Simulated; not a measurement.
Spin states of germanium monoxide, started from a rough parent molecule geometry. Each multiplicity (1, 3) was relaxed separately, from its own r2SCANh/def2-TZVP geometry; that of the singlet:

```xyz
2

Ge     0.8109    -0.0043    -0.0061
O     -0.8109     0.0043     0.0061
```

Charge 0. Energies are electronic, without zero-point terms. Runs at multiplicity 5 are not shown (unconverged, doubtful or too high), so this orders the listed states alone. The multiplicity alone is fixed; the spatial state is the one that the search reached.

Results with frozen-core CCSD(T)/def2-TZVP (restricted for the singlet, unrestricted otherwise):

| state | ΔE (kcal/mol) | <S²> of the reference | point group | bonding | Hessian |
|---|---|---|---|---|---|
| singlet | 0.0 | 0.00 | C∞v | same bonds | minimum |
| triplet | 80.2 | 2.03 | C∞v | same bonds | minimum |

- singlet: Distances (Å): Ge1–O2 1.636.
- triplet: Distances (Å): Ge1–O2 1.850.

singlet: The T1 diagnostic is 0.026, a warning sign for a single-reference method.
